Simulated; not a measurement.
The numbers below are computed, except where a source is named.
All-electron atom: Cm+ in [Rn] 5f7 7s2. Level of theory: scalar-relativistic Kohn-Sham, r2SCAN, spin-polarised, spherical densities, finite nucleus; open shells are filled with parallel spins first (spin-orbit coupling, left out, can overturn this in heavy ions); meta-GGA in the generalised Kohn-Sham scheme; Fermi nuclear charge, rms radius 5.8153 fm (a radial shooting solver on a logarithmic mesh with Libxc functionals).

Normalised radial functions P(r) = r R(r), r in bohr:

```
   r/bohr * 6p up, o 5f up, + 7s down (the largest magnitude, 0.986, reaches the edge; | marks zero, & curves that meet)
 0.003003                             &+
 0.004135                             o&
 0.005649                             o&
 0.007779                             o+*
  0.01071                             o+*
  0.01464                             &  *
  0.02016                            +o   *
  0.02776                           + o    *
  0.03792                           + o   *
  0.05222                            +|&
  0.07191                         *   |+ o
  0.09825                      *      |  + o
   0.1353                         *   |+        o
   0.1863                           + |   *        o
   0.2545                          +  |        *   o
   0.3505                             |+*  o
   0.4789                  *  o       |    +
   0.6595       o          *          |+
   0.9082  o                   +      |      *
    1.241      o               +      |                      *
    1.709              o              | +                     *
    2.353                     o       |            +*
    3.215                          o  |    *           +
    4.427                            o|*           +
    6.097                             &     +
    8.329                             &+
    11.47                             &
```

6p up: eigenvalue -35.779 eV, 4 radial nodes at r = 0.0562, 0.159, 0.364, 0.818 bohr, <r> = 1.65 bohr, 90 % of the charge inside 2.38 bohr. 5f up: eigenvalue -16.633 eV, 1 radial node at r = 0.401 bohr, <r> = 1.20 bohr, 90 % of the charge inside 1.90 bohr. 7s down: eigenvalue -10.181 eV, 6 radial nodes at r = 0.0142, 0.0590, 0.152, 0.331, 0.698, 1.62 bohr, <r> = 3.61 bohr, 90 % of the charge inside 5.19 bohr.

The run behind this took 0.59 s of wall time on one thread (processor not recorded).
